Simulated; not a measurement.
A set of 12 reactions (ligand exchange), with CCSD(T)/CBS values in kJ/mol:

```json
{"reaction": "`C[O][W](=[O])([OH])=[S]` + NH₃ → `C[O][W]([NH2])(=[O])=[S]` + H₂O", "ΔE": "19.9"}
{"reaction": "`[CH3][SnH]([F])[Cl]` + CH₃NH₂ → `C[NH][SnH]([F])[Cl]` + CH₄", "ΔE": "-14.5"}
{"reaction": "`C[SiH](C)P` + `[SeH][SiH2][SeH]` → `P[Se][SiH2][SeH]` + `C[SiH2]C`", "ΔE": "5.2"}
{"reaction": "`C[O][W]([NH2])(=[O])=[O]` + `CNC` → `C[O][W](=[O])(=[O])[N](C)C` + NH₃", "ΔE": "-20.7"}
{"reaction": "`[OH][Ti]12345678([Cl])([C@H]9[C@@H]1[C@@H]2[C@@H]3[C@H]94)[C@H]1[C@@H]5[C@@H]6[C@@H]7[C@H]18` + H–F → `[F][Ti]12345678([Cl])([C@H]9[C@@H]1[C@@H]2[C@@H]3[C@H]94)[C@H]1[C@@H]5[C@@H]6[C@@H]7[C@H]18` + H₂O", "ΔE": "-48.8"}
{"reaction": "`[OH][Ti]12345678([Cl])([C@H]9[C@@H]1[C@@H]2[C@@H]3[C@H]94)[C@H]1[C@@H]5[C@@H]6[C@@H]7[C@H]18` + H–F → `[OH][Ti]12345678([F])([C@H]9[C@@H]1[C@@H]2[C@@H]3[C@H]94)[C@H]1[C@@H]5[C@@H]6[C@@H]7[C@H]18` + HCl", "ΔE": "13.4"}
{"reaction": "`C[SiH](C)P` + H–F → `C[SiH](F)P` + CH₄", "ΔE": "-138.7"}
{"reaction": "`[CH3][SnH]([F])[Cl]` + NH₃ → `[CH3][SnH]([NH2])[Cl]` + H–F", "ΔE": "61.5"}
{"reaction": "`C[O][W]([NH2])(=[O])=[O]` + NH₃ → `[NH2][W]([NH2])(=[O])=[O]` + CH₃OH", "ΔE": "37.8"}
{"reaction": "`C[O][W](=[O])([OH])=[S]` + H–F → `[O]=[W]([OH])([F])=[S]` + CH₃OH", "ΔE": "-0.8"}
{"reaction": "`[SiH3]P[NH][SbH2]` + `C=N` → `C=NP[SiH3]` + `[NH2][SbH2]`", "ΔE": "7.5"}
{"reaction": "`C[O][W](=[O])([OH])=[S]` + H–F → `C[O][W](=[O])([F])=[S]` + H₂O", "ΔE": "-21.3"}
```

Computed with an electronic-structure code on PBE0-D4/def2-TZVP structures; ΔE is electronic, products minus reactants. CBS: MP2 limit from def2 TZ/QZ plus the TZ coupled-cluster correction, frozen cores. This one scheme is used for every species. Functionals use def2-TZVPP. B3LYP here is the variant with VWN-RPA as its local correlation; programs differ in this. HSE06 is defined as in plane-wave codes. def2 core potentials past Kr. For Sb, Se, Sn, Ti, W outer-core shells are correlated without core-valence functions, which leaves a few kJ/mol of doubt a bond. Scalar relativity is left out up to krypton. Each species was taken in one conformer, which may not be the lowest.

Task: Give the mean, mean absolute and largest difference (level minus CCSD(T)/CBS, kJ/mol) for: PBE-D4, BLYP-D4, r2SCAN-D4, CAM-B3LYP-D4, ωB97X-V, ωB97M-V, revPBE, B3LYP, HSE06, RPA@PBE/def2-TZVPP, MP2/def2-SVP, CCSD/def2-SVP, SCS-MP2/def2-TZVPP, CCSD/CBS(def2). (Estimate.)

Result: the program gave:
| level | mean | mean absolute | largest |
| --- | --- | --- | --- |
| PBE-D4 | -1.6 | 6.8 | -18.3 |
| BLYP-D4 | -3.2 | 8.5 | -24.1 |
| r2SCAN-D4 | -3.1 | 9.3 | -23.1 |
| CAM-B3LYP-D4 | -3.0 | 8.6 | -27.3 |
| ωB97X-V | -2.3 | 7.8 | -22.8 |
| ωB97M-V | -2.0 | 6.3 | -17.5 |
| revPBE | -3.4 | 11.3 | -29.2 |
| B3LYP | -4.4 | 12.6 | -32.2 |
| HSE06 | -1.6 | 7.5 | -17.4 |
| RPA@PBE/def2-TZVPP | -1.7 | 2.8 | -16.3 |
| MP2/def2-SVP | 2.0 | 5.5 | -10.0 |
| CCSD/def2-SVP | -0.2 | 6.4 | -19.2 |
| SCS-MP2/def2-TZVPP | -0.3 | 2.2 | -5.2 |
| CCSD/CBS(def2) | -0.9 | 2.6 | -8.8 |

The largest T1 diagnostic in the set is 0.023, for `[O]=[W]([OH])([F])=[S]` (customary mark 0.02).

CCSD(T)/CBS is a level of theory with its own doubt, and the functionals carry their triple-zeta basis error, so these figures describe this set and don't rank the functionals.

Wall-clock times of runs on species here (2 to 24 atoms): BLYP-D4/def2-TZVPP single point (30 runs), 0.15 to 15 s each on 2 to 11 threads, plus one NVIDIA H100 GPU for 5 of the runs; PBE0-D4/def2-TZVPP single point (30 runs), 0.15 to 19 s each on 2 to 11 threads, plus one NVIDIA H100 GPU for 5 of the runs; B3LYP-D4/def2-TZVPP single point (30 runs), 0.25 to 26 s each on 2 to 11 threads, plus one NVIDIA H100 GPU for 5 of the runs; wB97X-V/def2-TZVPP single point (30 runs), 0.4 to 40 s each on 2 to 11 threads, plus one NVIDIA H100 GPU for 5 of the runs; PBE0-D4/def2-TZVP relaxation (30 runs), 0.65 s to 3.4 min each on 2 to 11 threads, plus one NVIDIA H100 GPU for 5 of the runs; PBE0-D4/def2-TZVP vibrational analysis (26 runs), 0.8 s to 7.7 min each on 2 to 4 threads, plus one NVIDIA H100 GPU for one of the runs. They ran on various AMD EPYC, Arm Neoverse and Intel Xeon processors (where recorded). Some hosts and some GPUs were shared with other jobs. The program was a development build.
